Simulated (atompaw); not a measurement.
## Plane-wave convergence, PAW (atompaw) potential for americium (Am)

```
Element                 : americium (Am)
Generator               : atompaw 4.2.0.5
Type                    : PAW
Functional              : PBE
Relativity              : scalar-relativistic
Frozen core             : [Xe] 4f14 5d10
Valence charge          : 17
Reference configuration : 5f7 6s2 6p6 6d0 7s2 7p0
Partial waves           : 6s (bound): rc 2.30 bohr; 7s (bound): rc 3.00 bohr; 6p (bound): rc 2.45 bohr; 7p (bound, empty): rc 2.60 bohr; 6d (bound, empty): rc 3.00 bohr; 6d channel at 0.45 Ry: rc 3.00 bohr; 5f (bound): rc 3.00 bohr; 5f channel at 1.95 Ry: rc 3.00 bohr
Local potential         : bessel scheme, radius 2.75 bohr
Core correction         : smooth core density matched at 2.50 bohr
Augmentation charge     : sinc compensation charge, radius 2.50 bohr; PAW radius 3.00 bohr; waves and projectors: custom rrkj gramschmidtortho
```

The pseudo-atom Hamiltonian at the reference potential is diagonalised in spherical Bessel functions j_l(qr) that vanish at 20 bohr, with q² up to the cutoff. All-electron valence levels (Ry): 6s -3.7355, 7s -0.2850, 6p -1.6801, 7p -0.0688, 6d -0.0864, 5f -0.1859.

Problem. How do the lowest levels (Ry) of each channel move with the cutoff, and are there ghosts?

Solution.

```csv
cutoff (Ry),s #1,s #2,p #1,p #2,d #1,d #2,f #1,f #2,Σ f·Δε (mRy)
8,-3.7223,-0.2849,-1.6585,-0.0595,-0.0832,0.0560,0.0061,0.0960,1500.6
10,-3.7338,-0.2849,-1.6732,-0.0621,-0.0860,0.0556,-0.1517,0.0960,284.6
12,-3.7350,-0.2849,-1.6785,-0.0646,-0.0863,0.0556,-0.1809,0.0960,46.1
15,-3.7350,-0.2850,-1.6798,-0.0678,-0.0863,0.0556,-0.1857,0.0960,4.9
18,-3.7354,-0.2850,-1.6798,-0.0685,-0.0864,0.0555,-0.1857,0.0960,3.7
21,-3.7355,-0.2850,-1.6800,-0.0687,-0.0864,0.0555,-0.1858,0.0960,1.9
25,-3.7355,-0.2850,-1.6801,-0.0687,-0.0864,0.0555,-0.1859,0.0960,0.5
30,-3.7355,-0.2850,-1.6801,-0.0687,-0.0864,0.0555,-0.1859,0.0960,0.4
35,-3.7355,-0.2850,-1.6801,-0.0687,-0.0864,0.0555,-0.1859,0.0960,0.1
400,-3.7355,-0.2850,-1.6801,-0.0687,-0.0864,0.0555,-0.1859,0.0960,0.0
```

Result: no extra level below or beside the all-electron valence levels (s, p, d, f tested); 10 mRy is reached at 15 Ry and 1 mRy at 25 Ry.

The atompaw run behind this needed 12 s on one thread (processor not recorded). Command: `atompaw < Am.input > Am.log`.
